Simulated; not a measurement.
Reactions of AlBrH₄Si (`[SiH3][AlH][Br]`).

Program: an electronic-structure code. Geometries: PBE0-D4/def2-TZVP. ΔE: electronic, gas phase. CBS: MP2 limit from def2 TZ/QZ plus the TZ coupled-cluster correction, frozen cores. This one scheme is used for every species. DFT in def2-TZVPP. B3LYP here is the variant with VWN-RPA as its local correlation; programs differ in this. For Br outer-core shells are correlated without core-valence functions, which leaves a few kJ/mol of doubt a bond. Scalar relativity is left out up to krypton. One conformer a species, not always the lowest.

| reaction | HF/CBS(def2) (kJ/mol) | B3LYP-D4 (kJ/mol) | MP2/CBS(def2) (kJ/mol) | ωB97M-V (kJ/mol) |
| --- | --- | --- | --- | --- |
| `[SiH3][AlH][Br]` + `CO[SiH2]OC` → `C[O][AlH][Br]` + `CO[SiH2][SiH3]` | -12 | -20 | -19 | -17 |
| `[SiH3][AlH][Br]` + `N=C(O)F` → `[F][AlH][Br]` + `N=C(O)[SiH3]` | -204 | -204 | -232 | -205 |
| `[SiH3][AlH][Br]` + CH₃OH → `C[O][AlH][Br]` + SiH₄ | -151 | -140 | -146 | -142 |
| `[SiH3][AlH][Br]` + `COCN` → `COC(N)[SiH3]` + `[AlH2][Br]` | 40 | 38 | 32 | 32 |
| `[SiH3][AlH][Br]` + H₂S → `[SiH3][AlH][SH]` + HBr | 59 | 46 | 50 | 48 |

(1) Give the CCSD(T)/CBS values in the same order. (Estimate.)

Largest T1 diagnostic: 0.014, for `N=C(O)[SiH3]`.

Results:

(1) Computed: -16, -216, -135, 39, 48 kJ/mol.

Wall times of runs on species here (2 to 14 atoms): PBE0-D4/def2-TZVPP single point (15 runs), 0.25 to 3.8 s each; PBE0-D4/def2-TZVP vibrational analysis (13 runs), 2.9 s to 3.4 min each. They ran on 2 to 4 threads of various AMD EPYC, Arm Neoverse and Intel Xeon processors (where recorded). Some hosts were shared with other jobs. The program was a development build.
